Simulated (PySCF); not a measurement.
Lowest empty level (eV) of eight boron compounds: PBE beside M06-2X, computed with PySCF for isolated molecules in the bases named; differences from unrounded values. The eight are the first of their class met in an unordered collection, after screening for sound electronic states; none was chosen by its value. Each molecule has one DFT geometry for both levels.

```
molecule                                                   basis  M06-2X
-----------------------------------------------------  ---------  ------
C2H4BFO2, SMILES O[C@@H]1COB1F                         def2-TZVP    0.43
C4H8BF, SMILES CB(C)/C=C\F                             def2-TZVP   -0.53
C3H7BO2, SMILES O1B([C@@H](C1)C)O                      def2-TZVP    1.09
C4H6BNO, SMILES C1(=C)OC(=C)B1N                        def2-TZVP   -0.41
prop-1-ynylboronic acid (C3H5BO2), SMILES C(#CB(O)O)C  def2-TZVP    0.58
C4H5BO2, SMILES C=C1C=COB1O                            def2-TZVP   -0.54
C3H6BNO, SMILES CB(C)OC#N                              def2-TZVP    0.09
C3H7BN2, SMILES C=C=CB(N)N                             def2-TZVP    0.85
```

Q: Estimate the PBE values and say how PBE differs from M06-2X over the set. (Estimate from the structure and the level; the computed values follow.)

A: 
| molecule | PBE | difference |
|---|---|---|
| C2H4BFO2, SMILES O[C@@H]1COB1F | -1.24 | -1.66 |
| C4H8BF, SMILES CB(C)/C=C\F | -2.34 | -1.81 |
| C3H7BO2, SMILES O1B([C@@H](C1)C)O | -0.27 | -1.35 |
| C4H6BNO, SMILES C1(=C)OC(=C)B1N | -2.15 | -1.74 |
| prop-1-ynylboronic acid (C3H5BO2), SMILES C(#CB(O)O)C | -1.23 | -1.81 |
| C4H5BO2, SMILES C=C1C=COB1O | -2.31 | -1.77 |
| C3H6BNO, SMILES CB(C)OC#N | -1.87 | -1.96 |
| C3H7BN2, SMILES C=C=CB(N)N | -0.95 | -1.80 |
PBE lies below M06-2X in 8 and above it in 0 of the eight; the mean signed difference is -1.74 and the largest -1.96 eV.
